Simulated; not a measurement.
Fr XXI, 67 electrons, occupied as [Kr] 4d10 4f14 5s2 5p5 (the NIST ground configuration). Calculated with a radial shooting solver on a logarithmic mesh with Libxc functionals: non-relativistic Kohn-Sham, PBE, spin-polarised, spherical densities, point nucleus; open shells are filled with parallel spins first (spin-orbit coupling, left out, can overturn this in heavy ions); relativity is left out, which matters for an element this heavy.

Unscreened Slater integrals over Kohn-Sham orbitals (eV). They are taken over the spin-up orbitals.

integral    value
F0(5p,5p)  30.413
F2(5p,5p)  16.536
F0(5p,5s)  30.870
G1(5p,5s)  21.509
F0(5p,4f)  37.404
F2(5p,4f)  11.714
G2(5p,4f)  3.5145
G4(5p,4f)  3.2918
F0(5s,5s)  31.358
F0(5s,4f)  38.307
G3(5s,4f)  3.6363
F0(4f,4f)  64.710
F2(4f,4f)  33.380
F4(4f,4f)  21.553
F6(4f,4f)  15.693

Derived for the open shells (J is the average intra-shell exchange parameter used in DFT+U). 5p: J = F2/5 = 3.307 eV.

Run time: the calculation behind this took 0.21 s of wall time on one thread (processor not recorded).
